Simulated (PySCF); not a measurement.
Compound: C₂H₁₀AsB.
Cartesian coordinates in Å at the PBE0-D3(BJ)/def2-SVP level; atoms count from 1:
```
atom  x, y, z in Å
C1    -1.5738    0.0708    0.0100
C2    -0.8464   -0.5081    1.2183
B3     0.5946    0.1268    1.5477
As4    1.9145   -0.1991   -0.0423
H5    -1.6594    1.1673    0.0827
H6    -2.5921   -0.3336   -0.1106
H7    -1.0390   -0.1418   -0.9337
H8    -1.4542   -0.3316    2.1249
H9    -0.7899   -1.6085    1.1300
H10    1.2466   -0.4120    2.4348
H11    0.6543    1.3512    1.6018
H12    2.1643   -1.6053   -0.5408
H13    1.7375    0.4763   -1.3835
H14    3.3437    0.2053    0.2200
```

Computed, not measured: PBE0-D3(BJ)/def2-SVP geometry optimisation, gas phase (PySCF).

Take the most abundant isotopes and a rigid rotor. The values belong to one conformer with, in the numbering `[CH3:1][CH2:2][BH2-:3][AsH3+:4]`, C1–C2–B3–As4 -62°.

Q: Give the principal moments of inertia and the rotational constants in cm⁻¹.

A: Ia = 54.08, Ib = 248.69, Ic = 278.84 u·Å²; 505379 MHz·u·Å²/I gives 9345, 2032 and 1812 MHz, that is A = 0.31171, B = 0.06778, C = 0.06046 cm⁻¹.

Q: Classify the top.

A: A near-prolate asymmetric top. Ray's parameter κ = (2B − A − C)/(A − C) = -0.942; −1 is the prolate and +1 the oblate limit.

Q: What does the inertial defect say?

A: Not planar: Δ = Ic − Ia − Ib = -23.93 u·Å². For a rigid frame Δ = −2 Σ m c², so Σ m c² = 11.97 u·Å² lies off the ab plane: 8.93 from hydrogen and 3.04 from heavier atoms. The atom farthest from that plane is 1.54 Å away.

Q: Give the other two planar moments, Paa and Pbb, and the rms extents of the mass along the axes.

A: Paa = Σ m a² = (Ib + Ic − Ia)/2 = 236.73 and Pbb = Σ m b² = (Ia + Ic − Ib)/2 = 42.11 u·Å². With the mass M = 120.01 u, the rms extents √(P/M) along a, b and c are 1.40, 0.59, 0.32 Å.

Q: Predict some low-J microwave lines.

A: The dipole components are |μa| = 2.77 D, |μb| = 2.06 D, |μc| = 0.68 D. The squared components, which scale the intensities, stand as 1.00 : 0.56 : 0.06 (a : b : c). Some lines, for components of 0.1 D or more:

| type | branch | J(Ka,Kc) | MHz | lower level (cm⁻¹) |
| --- | --- | --- | --- | --- |
| a | R | 5(3,2) ← 4(3,1) | 19240 | 3.511 |
| c | R | 3(1,2) ← 2(0,2) | 19617 | 0.385 |
| b | R | 4(1,4) ← 3(0,3) | 21714 | 0.769 |
| b | Q | 2(2,1) ← 2(1,2) | 22597 | 0.621 |
| c | R | 4(1,3) ← 3(0,3) | 23911 | 0.769 |
| b | R | 5(1,5) ← 4(0,4) | 25037 | 1.280 |
| b | R | 3(2,2) ← 2(1,1) | 33472 | 0.643 |
| c | R | 3(2,2) ← 2(1,2) | 34131 | 0.621 |
| b | R | 4(2,3) ← 3(1,2) | 36986 | 1.039 |
| c | Q | 5(3,3) ← 5(2,3) | 36986 | 2.919 |
| b | Q | 5(3,2) ← 5(2,3) | 36988 | 2.919 |
| b | Q | 3(3,1) ← 3(2,2) | 37116 | 1.760 |
| b | R | 5(2,3) ← 4(1,4) | 42757 | 1.493 |
| c | R | 3(3,0) ← 2(2,0) | 48645 | 1.375 |
| c | R | 3(3,1) ← 2(2,1) | 48649 | 1.375 |
| c | Q | 5(4,2) ← 5(3,2) | 51942 | 4.153 |
| b | Q | 5(4,2) ← 5(3,3) | 51944 | 4.153 |
| c | Q | 4(4,1) ← 4(3,1) | 51949 | 3.511 |
| c | R | 4(3,1) ← 3(2,1) | 52480 | 1.761 |
| b | R | 4(3,1) ← 3(2,2) | 52504 | 1.760 |
| b | Q | 5(5,0) ← 5(4,1) | 66793 | 5.886 |
| b | R | 5(5,0) ← 4(4,1) | 86027 | 5.244 |

Q: Estimate the classical rotational partition function at 10 K, 50 K and 100 K.

A: Point group C1, symmetry number σ = 1; q = (√π/σ)·√((kT/h)³/(ABC)), k/h = 20836.6 MHz/K: 909 at 10 K, 10200 at 50 K, 28700 at 100 K.

PBE0-D3(BJ)/def2-SVP frequencies: not computed here. Constants of a rigid frame at the computed geometry: no zero-point averaging, no centrifugal distortion. A rigid rotor knows nothing of internal rotation, which can split or shift real lines. Quadrupole hyperfine structure (11B, 75As) is left out.

Cost: the PBE0-D3(BJ)/def2-SVP geometry optimisation behind this (14 atoms in its input) needed 57 s of wall time on one thread of Arm Neoverse V1, with a peak memory of 0.5 GiB. The host was shared, so the time is rough.
